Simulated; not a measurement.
Input (B3LYP/def2-TZVPD):

Input:
```yaml
crystal:
  periodic: [false, false, false]
  atoms:
    - {symbol: C, position_ang: [2.66286446, 0.34269876, 0.72994857]}
    - {symbol: C, position_ang: [1.36628032, 0.69048784, -0.00281628]}
    - {symbol: C, position_ang: [0.46717714, -0.51889101, -0.28901923]}
    - {symbol: C, position_ang: [-0.78240713, -0.16962723, -1.09025184]}
    - {symbol: C, position_ang: [-2.06617692, -0.04386702, -0.70109897]}
    - {symbol: C, position_ang: [-2.40085292, -0.30464569, 0.75783816]}
    - {symbol: H, position_ang: [3.27952668, 1.22680918, 0.92668646]}
    - {symbol: H, position_ang: [2.45003604, -0.13455089, 1.69152624]}
    - {symbol: H, position_ang: [3.26547690, -0.36025809, 0.14607334]}
    - {symbol: H, position_ang: [0.79128812, 1.41550858, 0.58146754]}
    - {symbol: H, position_ang: [1.60216700, 1.18838956, -0.95096172]}
    - {symbol: H, position_ang: [0.20361131, -0.98384751, 0.66693229]}
    - {symbol: H, position_ang: [1.07213245, -1.26328082, -0.83335581]}
    - {symbol: H, position_ang: [-0.52917917, 0.02859932, -2.14361712]}
    - {symbol: H, position_ang: [-1.58767510, -0.62698752, 1.45230286]}
    - {symbol: H, position_ang: [-2.83985862, 0.59938086, 1.20229952]}
    - {symbol: H, position_ang: [-3.18883547, -1.06669653, 0.83304373]}
basis:
  gaussian:
    orbitals: def2-TZVPD
hamiltonian:
  xc: {name: B3LYP}
total_charge: -1
output: {forces: true}
```

End of the output:

```
Atom 3 at    -0.782407    -0.169627    -1.090252 Å, force    -0.007500     0.019912    -0.143103 eV/Å
Atom 4 at    -2.066177    -0.043867    -0.701099 Å, force     0.138698    -0.051764     0.108607 eV/Å
Atom 5 at    -2.400853    -0.304646     0.757838 Å, force    -0.134223     0.004855     0.048282 eV/Å
Atom 6 at     3.279527     1.226809     0.926686 Å, force     0.000775     0.002179    -0.000155 eV/Å
Atom 7 at     2.450036    -0.134551     1.691526 Å, force     0.012130     0.001168     0.010692 eV/Å
Atom 8 at     3.265477    -0.360258     0.146073 Å, force     0.013158     0.000470     0.002687 eV/Å
Atom 9 at     0.791288     1.415509     0.581468 Å, force     0.009190     0.015840     0.008115 eV/Å
Atom 10 at     1.602167     1.188390    -0.950962 Å, force     0.008770     0.008353    -0.002130 eV/Å
Atom 11 at     0.203611    -0.983848     0.666932 Å, force     0.011572    -0.009948    -0.004056 eV/Å
Atom 12 at     1.072132    -1.263281    -0.833356 Å, force    -0.021737    -0.002639    -0.011372 eV/Å
Atom 13 at    -0.529179     0.028599    -2.143617 Å, force    -0.030122    -0.005620     0.020288 eV/Å
Atom 14 at    -1.587675    -0.626988     1.452303 Å, force    -0.007243     0.008278    -0.053810 eV/Å
Atom 15 at    -2.839859     0.599381     1.202300 Å, force    -0.008960    -0.014346    -0.007424 eV/Å
Atom 16 at    -3.188835    -1.066697     0.833044 Å, force     0.002853     0.021393    -0.001408 eV/Å
Dipole moment:     1.628491     0.014476     0.705411 e Å
```
